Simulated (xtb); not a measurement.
C4H6Cl2N2Pd, triplet, at a GFN2-xTB geometry (such geometries of metal compounds can be far from the true shape) (the complex is PdCl2(MeCN)2, whose ground state is a square-planar singlet; the triplet run here is an excited spin state).

xtb was given this input:
```
$ xtb mol.xyz --gfn 2 --uhf 2 --hess --json

# file mol.xyz
15

Pd    -0.03044491     0.01378200     0.12827012
Cl     2.15351655    -0.22299271    -0.42090693
Cl    -1.83098355     0.08627253    -1.24198723
C      1.80784991     4.04035636     0.15574990
C      0.93291600     2.99047376     0.56825127
N      0.22819208     2.14457950     0.90265409
H      2.67737771     3.59946735    -0.33291337
H      2.13017733     4.61997832     1.02004379
H      1.28888258     4.69027162    -0.54811529
C     -1.82082537    -4.03633306     0.08045987
C     -1.15842852    -2.89672483     0.62867142
N     -0.62546410    -1.97845455     1.07214185
H     -2.49851981    -4.46516504     0.81788640
H     -1.08103519    -4.78040591    -0.21335317
H     -2.38764552    -3.72338368    -0.79713937
```

Task: Predict the zero-point energy from GFN2-xTB (xtb 6.7.1).

Result: 57.3 kcal/mol

Task: What is the computed harmonic frequencies (imaginary ones negative) (GFN2-xTB)?

Result: 14, 14, 29, 40, 42, 45, 57, 76, 78, 90, 109, 192, 194, 282, 296, 366, 367, 372, 374, 985, 986, 993, 993, 998, 1002, 1357, 1358, 1399, 1400, 1402, 1402, 2349, 2351, 3008, 3009, 3017, 3018, 3018, 3019 cm⁻¹

Task: What total energy does GFN2-xTB give?

Result: -31.1180 Eh

Task: Estimate the dipole moment that GFN2-xTB returns for this input.

Result: 2.03 D

Task: What is the computed partial charges in atom order (GFN2-xTB)?

Result: Pd1 0.08, Cl2 -0.30, Cl3 -0.30, C4 -0.11, C5 0.14, N6 -0.09, H7 0.11, H8 0.10, H9 0.10, C10 -0.11, C11 0.14, N12 -0.09, H13 0.10, H14 0.10, H15 0.11
